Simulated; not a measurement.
Reactions of C₃H₆ClFSi, SMILES `C=C[Si](C)(F)Cl`.

Program: an electronic-structure code. Geometries: PBE0-D4/def2-TZVP. ΔE: electronic, gas phase. CBS: MP2 limit from def2 TZ/QZ plus the TZ coupled-cluster correction, frozen cores. This one scheme is used for every species, atoms too. Functionals use def2-TZVPP. Open shells (•) are unrestricted, without spin–orbit coupling. Spin–orbit coupling would lower the free atoms: a little for C, Cl, F, Si. For Br, Ge outer-core shells are correlated without core-valence functions, so the limit isn't a true one: a few kJ/mol of doubt a bond, and 10 to 20 or more in all where bonds break to atoms. Scalar relativity is left out up to krypton. Each species was taken in one conformer, which may not be the lowest.

```
                                                                                        reaction  PBE0-D4 (eV)  HF/CBS(def2) (eV)  r2SCAN-D4 (eV)  CCSD(T)/CBS(def2) (eV)
                  `C=C[Si](C)(F)Cl` + `[F][Al]([F])[F]` → `C[Si](F)(F)Cl` + `C=[CH][Al]([F])[F]`          0.12               0.05            0.11                    0.17
                     `C=C[Si](C)(F)Cl` + `F[Si](F)(Cl)Br` → `C[Si](F)(Cl)Br` + `C=C[Si](F)(F)Cl`         -0.17              -0.19           -0.17                   -0.16
                                                          `C=C[Si](C)(F)Cl` → `C[Si]F` + `C=CCl`          3.90               3.82            4.00                    3.87
                              `C=C[Si](C)(F)Cl` + `[OH][AlH2]` → `C[Si](F)(Cl)[O][AlH2]` + `C=C`         -1.31              -1.66           -1.37                   -1.39
                                                  `C=C[Si](C)(F)Cl` → `[CH3]`• + `C=C[Si](F)Cl`•          4.15               3.12            3.97                    4.34
`C=C[Si](C)(F)Cl` + `O=C=[N][Ge]([F])([F])[F]` → `C[Si](F)(Cl)N=C=O` + `C=[CH][Ge]([F])([F])[F]`         -0.68              -0.65           -0.70                   -0.70
                                               `C=C[Si](C)(F)Cl` + H₂S → `C[Si](F)(S)Cl` + `C=C`         -0.56              -0.53           -0.57                   -0.54
                                                `C=C[Si](C)(F)Cl` → 3 C• + Cl• + F• + 6 H• + Si•         50.39              38.15           50.45                   50.31
                                               `C=C[Si](C)(F)Cl` + H–F → `C=C[Si](F)(F)Cl` + CH₄         -1.44              -1.78           -1.58                   -1.49
                                              `C=C[Si](C)(F)Cl` + HBr → `C[Si](F)(Cl)Br` + `C=C`         -0.90              -0.96           -0.92                   -0.92
```

Largest T1 diagnostic: 0.022, for `C=C[Si](F)Cl`•.

Wall-clock times of runs on species here (2 to 12 atoms): PBE0-D4/def2-TZVPP single point (22 runs), 0.15 to 7 s each on 2 to 4 threads, plus one NVIDIA H100 GPU for 2 of the runs; r2SCAN-D4/def2-TZVPP single point (22 runs), 0.45 to 8.1 s each on 2 to 4 threads, plus one NVIDIA H100 GPU for 2 of the runs; CCSD(T)/def2-TZVPP single point (22 runs), 0.25 s to 7 min each on 2 to 4 threads, plus one NVIDIA H100 GPU for 2 of the runs; PBE0-D4/def2-TZVP relaxation (22 runs), 0.6 s to 4.5 min each on 2 to 4 threads, plus one NVIDIA H100 GPU for 2 of the runs; PBE0-D4/def2-TZVP vibrational analysis (19 runs), 1.2 s to 3.5 min each on 2 to 4 threads, plus one NVIDIA H100 GPU for one of the runs. They ran on various AMD EPYC, Arm Neoverse and Intel Xeon processors (where recorded). Some hosts and some GPUs were shared with other jobs. The program was a development build.
